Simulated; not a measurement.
Compare A (`B/C=N\BO`) with its isomer B (`BBC(=N)O`).

Program: an electronic-structure code. Geometries: PBE0-D4/def2-TZVP. ΔE: electronic, gas phase. CCSD(T)/CBS is the MP2 limit (def2-TZVPP, def2-QZVPP) plus CCSD(T) − MP2 in def2-TZVPP, frozen cores. Functionals use def2-TZVPP. B3LYP here is the variant with VWN-RPA as its local correlation; programs differ in this. One conformer a species, not always the lowest. Close contacts that the SMILES don't draw, and that count in the energies: N···B 1.92 Å in `B/C=N\BO`.

(1) Which isomer does CCSD(T)/CBS put lower? Give the gap. (Best estimate.)

(2) Give E(B) − E(A) in kcal/mol with B3LYP-D4, HF/def2-TZVPP, CCSD/def2-TZVPP, ωB97M-V, r2SCAN-D4, CCSD(T)/def2-SVP, B3LYP. (Estimate.)

(3) Does the order hold for the free energy at 298.15 K (harmonic terms from PBE0-D4)? (Best estimate.)

Largest T1 diagnostic: 0.016.

Answers

(1) The program gave: A, by 57.3 kcal/mol.

(2) Computed: B3LYP-D4 55.0, HF/def2-TZVPP 48.9, CCSD/def2-TZVPP 55.7, ωB97M-V 56.7, r2SCAN-D4 56.1, CCSD(T)/def2-SVP 61.0, B3LYP 54.7. None reverses the order clearly.

(3) Computed: Yes: G(B) − G(A) = +55.0 kcal/mol, for one conformer each. Modes under 60 cm⁻¹, often nearly free rotors, make the harmonic entropy too high.

At CCSD(T), def2-SVP lies +3.7 kcal/mol from the extrapolated value and def2-TZVPP −0.1 kcal/mol. Leaving LDA and LC-ωPBE aside and taking each functional with its dispersion term where it has one, the values, not all of them listed here, spread over 3.9 kcal/mol, from ωB97X-V to PBE-QIDH. LDA lies +4.8 kcal/mol from PBE without D4.

Wall-clock times of runs on species here (10 atoms): LC-wPBE/def2-TZVPP single point (2 runs), 2.8 to 3.3 s each; B3LYP-D4/def2-TZVPP single point (2 runs), 4.6 to 5.5 s each; CCSD(T)/def2-SVP single point (2 runs), 4.9 to 6 s each; wB97M-V/def2-TZVPP single point (2 runs), 12 to 14 s each; PBE0-D4/def2-TZVP relaxation (2 runs), 48 to 63 s each; PBE0-D4/def2-TZVP vibrational analysis (2 runs), 2.4 to 2.8 min each. They ran on 2 threads of Arm Neoverse V2. The hosts were shared, and the program was a development build.
